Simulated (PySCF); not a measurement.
Give a GFN2-xTB geometry of `CC1(C)C(C)(C)C1(F)F` (1,1-difluorotetramethylcyclopropane).

Z-matrix in Å and degrees, rows numbered from 1:
```
C 
C   1  1.5152
C   2  1.5153  1  112.47
C   2  1.5343  1  119.41  3   147.48
C   4  1.5155  2  119.38  1    -0.04
C   4  1.5155  2  119.36  1  -145.14
C   2  1.4981  1  118.37  3  -143.83
F   7  1.3537  2  120.56  4  -110.61
F   7  1.3537  2  120.54  4   110.59
H   1  1.0881  2  109.97  3   -70.66
H   1  1.0852  2  111.94  3   168.19
H   1  1.0882  2  109.65  3    48.49
H   3  1.0882  2  109.97  1    70.71
H   3  1.0883  2  109.68  1   -48.49
H   3  1.0852  2  111.96  1  -168.18
H   5  1.0884  4  109.70  2   164.02
H   5  1.0883  4  109.92  2   -76.87
H   5  1.0854  4  111.95  2    44.27
H   6  1.0853  4  111.94  2   -44.41
H   6  1.0883  4  109.93  2    76.63
H   6  1.0884  4  109.71  2  -164.16
```

The 7 C–C bonds span 1.498 Å (C2–C7, drawn single) to 1.534 Å (C2–C4, drawn single), a spread of 0.036 Å. Of the pairs four or more bonds apart, H11···H18 is among the closest relative to their van der Waals radii: 2.16 Å, 90 % of the sum of Bondi's values. The 3-membered ring C2–C4–C7 has internal angles of 59.2° to 61.6°.

The geometry is computed with GFN2-xTB (gas phase).

Point group: C2v (every atom within 0.08 Å of its image). No GFN2-xTB frequencies stand behind this structure, so it isn't proved a minimum.

Cost: the PBE0/pcSseg-1 NMR shielding run behind this (21 atoms in its input) took 39 s on one thread (processor not recorded).
